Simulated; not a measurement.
`BS[CH2][GeH3]` + `[OH][Ge]([F])([F])[F]` → `[F][Ge]([F])([F])[GeH3]` + `BSCO`  (redistribution)

Computed with an electronic-structure code on PBE0-D4/def2-TZVP structures; ΔE is electronic, products minus reactants. CCSD(T)/CBS is the MP2 limit (def2-TZVPP, def2-QZVPP) plus CCSD(T) − MP2 in def2-TZVPP, frozen cores. For Ge outer-core shells are correlated without core-valence functions, which leaves a few kJ/mol of doubt a bond. Scalar relativity is left out up to krypton. Each species was taken in one conformer, which may not be the lowest.

`BS[CH2][GeH3]`:

```xyz
11

B     1.046    0.200    1.951
S     1.627    0.154    0.301
C     0.361   -0.739   -0.635
Ge   -1.125    0.435   -1.161
H     1.749    0.764    2.732
H     0.015   -0.316    2.260
H     0.845   -1.141   -1.527
H    -0.007   -1.575   -0.042
H    -1.805    0.964    0.110
H    -0.568    1.609   -1.980
H    -2.139   -0.355   -2.009
```

`[OH][Ge]([F])([F])[F]`:

Cartesian coordinates in Å:
```
O -0.712 -1.199 0.130
Ge 0.128 0.275 -0.198
F 0.005 0.592 -1.858
F -0.517 1.602 0.654
F 1.778 0.197 0.219
H -0.682 -1.467 1.053
```

`[F][Ge]([F])([F])[GeH3]`:

Cartesian coordinates in Å:
```
F 0.376 -2.286 -0.626
Ge 0.047 -1.009 0.477
F 1.263 -1.150 1.685
F -1.409 -1.475 1.265
Ge -0.055 1.176 -0.556
H 1.307 1.430 -1.203
H -1.176 1.129 -1.595
H -0.353 2.184 0.554
```

`BSCO`:

Cartesian coordinates in Å:
```
B 1.150 -1.213 -0.513
S -0.290 -1.127 0.486
C -0.970 0.538 0.125
O -0.739 1.452 1.144
H 1.449 -0.302 -1.226
H 1.798 -2.211 -0.442
H -2.051 0.424 0.040
H -0.555 0.848 -0.839
H 0.209 1.592 1.225
```

```
                  species  CCSD(T)/CBS(def2) energy (Eh)
          `BS[CH2][GeH3]`                    -2540.94796
  `[OH][Ge]([F])([F])[F]`                    -2451.40975
`[F][Ge]([F])([F])[GeH3]`                    -4453.52870
                   `BSCO`                     -538.80390
```

Task: Work out ΔE.

Result: ΔE = (-4453.52870) + (-538.80390) − (-2540.94796) − (-2451.40975) = 0.02511 Eh = +0.68 eV.

Largest T1 diagnostic among the species: 0.014.

The D4 term adds +0.05 eV with B3LYP and +0.02 eV with PBE0; it sums over pairs of atoms, weighted by their polarisabilities, and B3LYP, whose exchange is more repulsive, gets the larger term. From PBE to PBE0 (25 % exact exchange), in def2-TZVPP and without D4, ΔE moves by +0.12 eV.

B3LYP here is the variant with VWN-RPA as its local correlation; programs differ in this.

Wall-clock times of runs on species here (6 to 11 atoms): PBE0-D4/def2-TZVPP single point (4 runs), 1.8 to 3.2 s each; MP2/def2-QZVPP single point (4 runs), 10 to 21 s each; PBE0-D4/def2-TZVP relaxation (4 runs), 19 s to 1.8 min each; CCSD(T)/def2-TZVPP single point (4 runs), 71 s to 4.4 min each; PBE0-D4/def2-TZVP vibrational analysis (3 runs), 59 s to 2.2 min each. They ran on 2 to 4 threads of Arm Neoverse V1 or Arm Neoverse V2. The hosts were shared with other jobs. The program was a development build.
